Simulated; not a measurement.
Someone meant to run HF/def2-SVP on Tl (SMILES [Tl]), doublet (core potentials on Tl).

Here is a job for the program.
Input:
```yaml
crystal:
  periodic: [false, false, false]
  atoms:
    - {symbol: Tl, position_ang: [0.00000000, 0.00000000, 0.00000000]}
basis:
  gaussian:
    orbitals: def2-SVP
hamiltonian:
  xc: hf
magnetization: {spin_polarized: true, initial_magnetization: 1}
total_charge: 0.5
```

What the program printed (banner, timings and long lists left out):

```
Error: invalid value for `total_charge`: a molecule in open space takes a whole number
```

**Question.** Why isn't this the intended calculation, and what should change?

**Answer.** The charge isn't a whole number. The program stops before any SCF cycle: `Error: invalid value for 'total_charge': a molecule in open space takes a whole number`. Mend: a whole number.
```diff
 magnetization: {spin_polarized: true, initial_magnetization: 1}
-total_charge: 0.5
```
The mended run converges to -171.51340 Eh.
